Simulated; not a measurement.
The cluster C₁₀. The state is a singlet with charge 0. Geometry PBE-D4/def2-SVP, basis def2-TZVP.

```
atom   x (Å)   y (Å)   z (Å)
  C1  -0.148   1.024  -1.334
  C2  -1.291   1.055  -0.286
  C3  -0.008   1.559  -0.050
  C4   1.268   0.408   1.366
  C5  -0.324  -2.016  -0.300
  C6   1.286  -0.928   1.419
  C7  -0.963  -1.140  -1.011
  C8   0.942   1.593   0.981
  C9  -1.310   0.096  -1.425
 C10   0.548  -1.652   0.639
```

| run | HOMO (eV) | LUMO (eV) |
| --- | --- | --- |
| A | -9.63 | -1.35 |
| B | -7.21 | -3.40 |
| C | -6.38 | -4.13 |
| D | -6.22 | -4.24 |
| E | -6.06 | -4.07 |

LC-ωPBE has ω = 0.4 bohr⁻¹. Another isomer (singlet) lies 4.16 eV lower at PBE0-D4/def2-TZVP; other spin states weren't run for this one.

Task: The runs used BLYP, LC-ωPBE, PBE, PBE0, r2SCAN. Estimate which is which.

Result: A LC-ωPBE (range-separated); B PBE0 (25 % exact exchange); C r2SCAN (0 % exact exchange); D PBE (0 % exact exchange); E BLYP (0 % exact exchange). Exact exchange lowers occupied and raises empty levels; among semilocal functionals meta-GGAs tend to open the gap a little, and such runs are hard to tell apart. The gap grows from 1.98 eV (PBE) to 8.28 eV (LC-ωPBE). The restricted singlet is unstable towards broken spin symmetry in Hartree–Fock (as tested in another run); at LC-ωPBE/def2-TZVP, PBE0-D4/def2-TZVP, r2SCAN-D4/def2-TZVP, PBE-D4/def2-TZVP and others this wasn't settled.

Run times: 5 timed runs behind this (inputs of 10 atoms) took 4.1 to 7.5 s of wall time each (median 5.5 s), on 4 threads of Arm Neoverse V2. Of these: PBE-D4/def2-TZVP single point, 4.4 s; LC-wPBE/def2-TZVP single point, 5.5 s; PBE0-D4/def2-TZVP single point, 6 s; r2SCAN-D4/def2-TZVP single point, 7.5 s. The times give a sense of scale, and aren't a controlled comparison. The hosts were shared, so the times are rough. The program was a development build.
